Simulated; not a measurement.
Pb+, 81 electrons, occupied as [Hg] 6p1. Calculated with a radial shooting solver on a logarithmic mesh with Libxc functionals: scalar-relativistic Kohn-Sham, PBEsol, spin-polarised, spherical densities, finite nucleus; open shells are filled with parallel spins first (spin-orbit coupling, left out, can overturn this in heavy ions); Fermi nuclear charge, rms radius 5.5012 fm.

Local quantities along the radius. ELF = 1/(1 + alpha^2) is the electron localisation function; alpha = (tau - tau_W)/tau_unif compares the Pauli kinetic energy density with that of the uniform gas (summed over spins). tau is taken from the large components.

```
   r/bohr * ELF (the largest magnitude, 1, reaches the edge; | marks zero)
 0.000714 |                                                      *
0.0009755 |                                                      *
 0.001322 |                                                      *
 0.001792 |                                                      *
 0.002448 |                                                      *
 0.003317 |                                                      *
 0.004532 |                                                      *
 0.006142 |                                                      *
 0.008391 |                                                    *
  0.01137 |                                                *
  0.01541 |                                 *
  0.02106 |                  *
  0.02854 |                      *
  0.03899 |                                    *
  0.05284 |                                       *
  0.07161 |                         *
  0.09783 |                    *
   0.1326 |                                    *
   0.1811 |                                *
   0.2455 |               *
   0.3327 |                                  *
   0.4545 |                                   *
    0.616 |                 *
   0.8415 |                            *
     1.14 |                                  *
    1.558 |                        *
    2.112 |                    *
    2.862 |                       *
     3.91 |                 *
    5.299 |    *
    7.239 *
```

On this mesh the ELF has minima near r = 0.025, 0.084, 0.25, 0.62, 2.1 bohr, which separate the shells, and maxima near 0.045 (0.74), 0.15 (0.71), 0.39 (0.72), 0.98 (0.65), 2.9 (0.43).

The run behind this took 0.39 s of wall time on one thread of Arm Neoverse N1. The host was shared with other jobs, which can slow a run.
